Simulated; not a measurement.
A set of 12 reactions (ligand exchange), with CCSD(T)/CBS values in kJ/mol:

```csv
reaction,ΔE
`C=N[SiH](S)S` + H₂S → `S[SiH](S)S` + `C=N`,-20.7
`F[SiH](F)O[SiH3]` + `[NH2][GeH3]` → `F[SiH](F)[NH][GeH3]` + `O[SiH3]`,51.6
`BB` + `CC(N)F` → `BNC(C)F` + BH₃,-139.8
`[OH][Mg][Cl]` + CH₃OH → `C[O][Mg][OH]` + HCl,83.2
`C[CH2][Al]([OH])[SH]` + CH₃OH → `C[O][Al]([OH])[SH]` + `CC`,-136.8
`[SiH3]OP` + `N=C=O` → `O=C=NP` + `O[SiH3]`,-1.4
`BC(=C)C[SiH3]` + `C=C=C(N)F` → `C=C=C(F)N[SiH3]` + `BC(=C)C`,-54.0
`C=C(F)BCl` + NH₃ → `NBCl` + `C=CF`,-109.5
`[SiH3][SiH2]Cl` + `F[Si](F)(S)Cl` → `F[Si](F)(Cl)S[SiH2]Cl` + SiH₄,-66.5
`[GeH3][NH]C1=C[SiH2]1` + `OC[TeH]` → `[GeH3][O]C[TeH]` + `NC1=C[SiH2]1`,-6.3
`ClB(Cl)B(Cl)Cl` + HCl → `ClB(Cl)Cl` + `ClBCl`,-84.9
`[SiH3][SiH2]Cl` + `BNC=C` → `BN(C=C)[SiH2][SiH3]` + HCl,60.9
```

Isolated molecules relaxed with PBE0-D4/def2-TZVP; ΔE leaves out vibrations. CCSD(T)/CBS is the MP2 limit (def2-TZVPP, def2-QZVPP) plus CCSD(T) − MP2 in def2-TZVPP, frozen cores. This one scheme is used for every species. DFT in def2-TZVPP. B3LYP here is the variant with VWN-RPA as its local correlation; programs differ in this. Elements past krypton have def2 core potentials. For Ge, Mg, Te outer-core shells are correlated without core-valence functions, which leaves a few kJ/mol of doubt a bond. Scalar relativity is left out up to krypton. One conformer a species, not always the lowest.

Q: Give the mean, mean absolute and largest difference (level minus CCSD(T)/CBS, kJ/mol) for: PBE-D4, r2SCAN-D4, PBE0-D4, B3LYP-D4, ωB97X-V, ωB97M-V, B2PLYP, PBE0, CCSD/def2-TZVPP, HF/def2-QZVPP, MP2/def2-QZVPP, HF/CBS(def2), MP2/CBS(def2), CCSD/CBS(def2). (Best estimate.)

A: The calculation gave: 
```csv
level,mean,mean absolute,largest
PBE-D4,3.6,5.9,15.5
r2SCAN-D4,1.6,3.6,12.1
PBE0-D4,2.6,4.7,10.5
B3LYP-D4,0.4,2.1,4.4
ωB97X-V,0.8,2.9,6.2
ωB97M-V,-0.3,3.0,-6.6
B2PLYP,-0.4,4.0,10.8
PBE0,3.3,6.8,16.5
CCSD/def2-TZVPP,-0.2,1.9,4.4
HF/def2-QZVPP,0.6,11.0,23.5
MP2/def2-QZVPP,-3.3,3.5,-10.7
HF/CBS(def2),0.6,11.1,23.5
MP2/CBS(def2),-3.1,3.2,-11.7
CCSD/CBS(def2),0.3,1.7,3.8
```

The largest T1 diagnostic in the set is 0.018, for `N=C=O` (customary mark 0.02).

CCSD(T)/CBS is a level of theory with its own doubt, and the functionals carry their triple-zeta basis error, so these figures describe this set and don't rank the functionals.

Wall times of runs on species here (2 to 16 atoms): PBE-D4/def2-TZVPP single point (43 runs), 0.2 to 13 s each on 2 to 4 threads, plus one NVIDIA H100 GPU for 3 of the runs; B97M-V/def2-TZVPP single point (38 runs), 0.55 to 12 s each on 2 to 4 threads, plus one NVIDIA H100 GPU for 2 of the runs; CCSD(T)/def2-QZVPP single point (14 runs), 0.95 s to 4.8 min each on 2 to 4 threads, plus one NVIDIA H100 GPU for 3 of the runs; PBE0-D4/def2-TZVP vibrational analysis (38 runs), 1.5 s to 4 min each on 2 to 4 threads, plus one NVIDIA H100 GPU for 2 of the runs. They ran on various AMD EPYC, Arm Neoverse and Intel Xeon processors (where recorded). Some hosts and some GPUs were shared, so the times are rough. The program was a development build.
